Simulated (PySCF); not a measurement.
A side-by-side comparison of computed properties.

First species: C5H14BP.
Z-matrix (Å and degrees, PBE0-D3(BJ)/def2-SVP geometry), rows numbered from 1:
```
B 
P   1  1.9114
C   2  1.8301  1  113.34
C   3  1.5196  2  116.26  1   179.22
C   2  1.8093  1  116.05  3  -123.18
C   5  1.5089  2  118.54  1    40.99
C   6  1.4905  5   60.32  2  -108.96
H   1  1.2259  2  104.40  3    62.99
H   1  1.2215  2  107.16  3  -175.42
H   1  1.2242  2  103.68  3   -55.09
H   2  1.4201  1  114.93  3   117.33
H   3  1.1028  2  105.23  1   -56.68
H   3  1.1022  2  105.33  1    54.97
H   4  1.1006  3  110.66  2  -177.87
H   4  1.1013  3  111.68  2   -58.26
H   4  1.1004  3  111.76  2    62.71
H   5  1.0946  2  114.99  1  -173.92
H   6  1.0929  5  116.91  7  -109.65
H   6  1.0936  5  117.74  7   107.33
H   7  1.0928  5  116.86  6   109.60
H   7  1.0933  5  117.42  6  -107.58
```

Second species: Cu(NH3)(CF3), CH₃CuF₃N (singlet state).
Structure used (PBE0-D3(BJ)/def2-SVP), in Å, numbered top down from 1:
```
atom  x, y, z in Å
Cu1    0.011   -0.020    0.040
N2     0.011   -0.048    2.004
H3    -0.766    0.490    2.392
H4     0.868    0.350    2.392
H5    -0.071   -0.995    2.378
C6     0.017    0.026   -1.893
F7    -1.065   -0.561   -2.473
F8     1.087   -0.597   -2.459
F9     0.041    1.287   -2.407
```

Levels: PBE0/def2-SVPD for dipole moment, HOMO energy, LUMO energy, HOMO–LUMO gap, static isotropic polarisability and electronic spatial extent ⟨r²⟩ about the centre of nuclear charge; TDDFT PBE0/def2-SVPD for lowest singlet excitation; TDA PBE0/def2-SVPD for lowest triplet excitation (Tamm–Dancoff); PBE0-D3(BJ)/def2-SVP for rotational constant A and rotational constant C. Geometries: PBE0-D3(BJ)/def2-SVP. All species are isolated and taken at one optimised geometry, non-relativistic unless stated. Electronic properties by PySCF.

Dipoles, sizes and rotational constants follow the conformer. The torsions of the flexible species, by atom-mapped SMILES:
- `[BH3-:1][P@H+:2]([CH2:3][CH3:4])[CH:5]1[CH2:6][CH2:7]1`: B1–P2–C3–C4 179°, B1–P2–C5–C6 41°

| property | column X | column Y |
| --- | --- | --- |
| dipole moment | 9.64 D | 5.00 D |
| HOMO energy | -6.31 eV | -8.06 eV |
| LUMO energy | -1.05 eV | 0.31 eV |
| HOMO–LUMO gap | 5.26 eV | 8.37 eV |
| lowest singlet excitation | 4.37 eV | 7.39 eV |
| lowest triplet excitation (Tamm–Dancoff) | 3.80 eV | 7.01 eV |
| static isotropic polarisability | 51.9 au | 102.2 au |
| electronic spatial extent ⟨r²⟩ about the centre of nuclear charge | 906 bohr² | 1137 bohr² |
| rotational constant A | 5.561 GHz | 2.750 GHz |
| rotational constant C | 1.265 GHz | 1.183 GHz |

**Question.** Which column belongs to which species?

**Answer.** Column X is the second species and column Y the first. The first has 21 atoms and 64 electrons, the second 9 and 72.

**Question.** How does each property change from the first species to the second?

**Answer.** dipole moment +4.64 D; HOMO energy +1.75 eV; LUMO energy -1.36 eV; HOMO–LUMO gap -3.11 eV; lowest singlet excitation -3.02 eV; lowest triplet excitation (Tamm–Dancoff) -3.21 eV; static isotropic polarisability -50.3 au; electronic spatial extent ⟨r²⟩ about the centre of nuclear charge -231 bohr²; rotational constant A +2.811 GHz; rotational constant C +0.082 GHz.

On the first: The vertical singlet–triplet gap S1 − T1 is 0.38 eV (TDDFT singlet less Tamm–Dancoff triplet). A dipole of 5.00 D is allowed in C1, and pure rotational transitions are dipole-allowed.

On the second: S1 lies 0.89 eV below the HOMO–LUMO gap; its leading configuration is HOMO→LUMO, weight 0.98. No computed singlet falls in the visible range (750 to 380 nm, 1.65 to 3.26 eV); S1 lies 1.11 eV above its blue end.

Wall times with 9 to 21 atoms in the input: PBE0-D3(BJ)/def2-SVP geometry optimisation (2 runs), 90 s to 1.9 min each; TDDFT PBE0/def2-SVPD (2 runs), 82 s to 5.9 min each. They ran on one thread of Arm Neoverse V2 or Intel Xeon at 2.5 GHz. The times give a sense of scale, and aren't a controlled comparison. The hosts were shared, so the times are rough.
